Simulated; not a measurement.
A set of 12 reactions (substitution), with CCSD(T)/CBS values in kJ/mol:

| reaction | ΔE |
| --- | --- |
| `CC(C)CN` + `[OH][AlH][Cl]` → `CC(C)[O][AlH][Cl]` + CH₃NH₂ | 44.1 |
| `BCN=C=C` + `[OH][Al]([F])[SH]` → `BC[O][Al]([F])[SH]` + `C=C=N` | 39.3 |
| `C[SiH2]C(F)S` + NH₃ → `NC(F)S` + `C[SiH3]` | 35.9 |
| `CCC#CCCC` + `[CH3][Zn][TeH]` → `[CH3][Zn][Te]C` + `CC#CCCC` | 2.9 |
| `CCCCNC` + `OBS` → `CCOBS` + `CCNC` | 35.2 |
| `O=CCCBr` + `OC(F)[SiH3]` → `O=COC(F)[SiH3]` + `CCBr` | -41.6 |
| `C[N]=[Ta]([F])([F])[F]` + `CO[SiH2][SeH]` → `CO[SiH2][Se]C` + `[NH]=[Ta]([F])([F])[F]` | -13.3 |
| `C[SiH](F)[SnH3]` + `O[Si@@H](Cl)[Si@@H](O)Cl` → `CO[Si@H](Cl)[Si@H](O)Cl` + `F[SiH2][SnH3]` | 103.4 |
| `FCC(F)=C(F)F` + `[SiH3]S` → `FCS[SiH3]` + `FC=C(F)F` | 24.6 |
| `CCCCBr` + HCl → `ClCBr` + `CCC` | 48.0 |
| `C=C([SiH3])OC` + `NC(O)(O)F` → `COC(N)(O)F` + `C=C(O)[SiH3]` | 14.6 |
| `NC(O)(F)O[SiH3]` + CH₃OH → `COC(N)(O)F` + `O[SiH3]` | -13.8 |

Program: an electronic-structure code. Geometries: PBE0-D4/def2-TZVP. ΔE: electronic, gas phase. CBS: MP2 limit from def2 TZ/QZ plus the TZ coupled-cluster correction, frozen cores. This one scheme is used for every species. DFT in def2-TZVPP. B3LYP here is the variant with VWN-RPA as its local correlation; programs differ in this. def2 core potentials past Kr. For Br, Se, Sn, Ta, Te outer-core shells are correlated without core-valence functions, which leaves a few kJ/mol of doubt a bond. Scalar relativity is left out up to krypton. Each species was taken in one conformer, which may not be the lowest.

(1) Give the mean, mean absolute and largest difference (level minus CCSD(T)/CBS, kJ/mol) for: B3LYP-D4, ωB97X-V, ωB97M-V, B2PLYP, PBE, r2SCAN, B3LYP, HF/def2-TZVPP, CCSD/def2-TZVPP, CCSD(T)/def2-TZVPP, HF/def2-QZVPP, SCS-MP2/def2-QZVPP, HF/CBS(def2), MP2/CBS(def2). (Best estimate.)

The largest T1 diagnostic in the set is 0.019, for `[NH]=[Ta]([F])([F])[F]` (customary mark 0.02).

CCSD(T)/CBS is a level of theory with its own doubt, and the functionals carry their triple-zeta basis error, so these figures describe this set and don't rank the functionals.

## Answers

(1) The program gave:
| level | mean | mean absolute | largest |
| --- | --- | --- | --- |
| B3LYP-D4 | -4.3 | 5.3 | -11.7 |
| ωB97X-V | -3.1 | 4.7 | -9.0 |
| ωB97M-V | -1.8 | 3.0 | -7.0 |
| B2PLYP | -3.2 | 5.0 | -9.0 |
| PBE | -4.2 | 5.3 | -14.9 |
| r2SCAN | -3.1 | 4.5 | -12.2 |
| B3LYP | -5.6 | 7.5 | -14.5 |
| HF/def2-TZVPP | -5.5 | 10.8 | -23.6 |
| CCSD/def2-TZVPP | -0.2 | 3.3 | -7.1 |
| CCSD(T)/def2-TZVPP | -0.3 | 2.5 | -5.1 |
| HF/def2-QZVPP | -5.7 | 10.8 | -23.0 |
| SCS-MP2/def2-QZVPP | -0.3 | 1.9 | 4.4 |
| HF/CBS(def2) | -5.7 | 10.8 | -22.9 |
| MP2/CBS(def2) | 2.4 | 3.5 | 8.3 |

Wall times of runs on species here (2 to 19 atoms): PBE0-D4/def2-TZVPP single point (47 runs), 0.2 to 12 s each on 2 to 4 threads, plus one NVIDIA H100 GPU for 7 of the runs; B97M-V/def2-TZVPP single point (35 runs), 0.7 to 25 s each on 2 to 4 threads, plus one NVIDIA H100 GPU for 3 of the runs; PBE0-D4/def2-TZVP relaxation (47 runs), 0.65 s to 4.2 min each on 2 to 4 threads, plus one NVIDIA H100 GPU for 8 of the runs; PBE0-D4/def2-TZVP vibrational analysis (34 runs), 1.5 s to 4.1 min each on 2 to 4 threads, plus one NVIDIA H100 GPU for 3 of the runs. They ran on various AMD EPYC, Arm Neoverse and Intel Xeon processors (where recorded). Some hosts and some GPUs were shared, and the program was a development build.
